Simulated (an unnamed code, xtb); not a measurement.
One start relaxed at several levels (xtb for GFN2-xTB, else the unnamed code in def2-TZVP; the unnamed code runs unrestricted): C4H5Si (intended: SMILES C1=C[SiH]C=C1), positions of C2 and Si3 exchanged.

```xyz
10

C      1.1000    -0.4881    -0.0767
C     -0.9614     0.9704    -0.6678
Si     0.7389     0.4059    -1.0534
C     -1.0648    -0.0850     0.8238
C      0.1291    -0.7512     0.9337
H      2.0603    -0.9789    -0.0635
H      1.3960     0.6810    -1.8598
H     -1.8727     1.9027    -1.2994
H     -1.8662    -0.2108     1.5305
H      0.3408    -1.4460     1.7325
```
Charge 0, spin multiplicity 2.

Bonds are judged by distance (1.2 times the sum of covalent radii, 1.32 for bridging hydrogen, 1.5 where pieces are held stiffly; atoms across a flat four-ring of two O, N, S or halogen bridges, and doubly bridged s-block atoms, are not joined).

The multiplicity alone is fixed; the levels may sit in different spatial states.

```json
[
 {"level": "GFN2-xTB", "first stationary point": "minimum", "lowering from it (kcal/mol)": "0.0", "final structure": "same bonds", "point group": "C2v", "C–C bonds (Å)": "1.371 to 1.426", "C–Si bonds (Å)": "1.833", "C–H bonds (Å)": "1.076 to 1.080", "lowest mode (cm⁻¹)": "300", "rough cost (core-s, shared machine)": "-"},
 {"level": "PBE", "first stationary point": "minimum", "lowering from it (kcal/mol)": "0.0", "final structure": "same bonds", "point group": "Cs", "C–C bonds (Å)": "1.375 to 1.464", "C–Si bonds (Å)": "1.820", "C–H bonds (Å)": "1.087 to 1.093", "lowest mode (cm⁻¹)": "142", "rough cost (core-s, shared machine)": "300"},
 {"level": "PBE0", "first stationary point": "minimum", "lowering from it (kcal/mol)": "0.0", "final structure": "same bonds", "point group": "Cs", "C–C bonds (Å)": "[?]", "C–Si bonds (Å)": "[?]", "C–H bonds (Å)": "[?]", "lowest mode (cm⁻¹)": "[?]", "rough cost (core-s, shared machine)": "500"}
]
```

Q: Estimate the withheld PBE0 entries.

A: 
- PBE0, C–C bonds (Å): 1.362 to 1.459
- PBE0, C–Si bonds (Å): 1.810
- PBE0, C–H bonds (Å): 1.080 to 1.086
- PBE0, lowest mode (cm⁻¹): 152

GFN2-xTB: This xTB method has no spin polarisation; the multiplicity only sets the occupations.
PBE, PBE0: At the end point <S²> = 0.76.
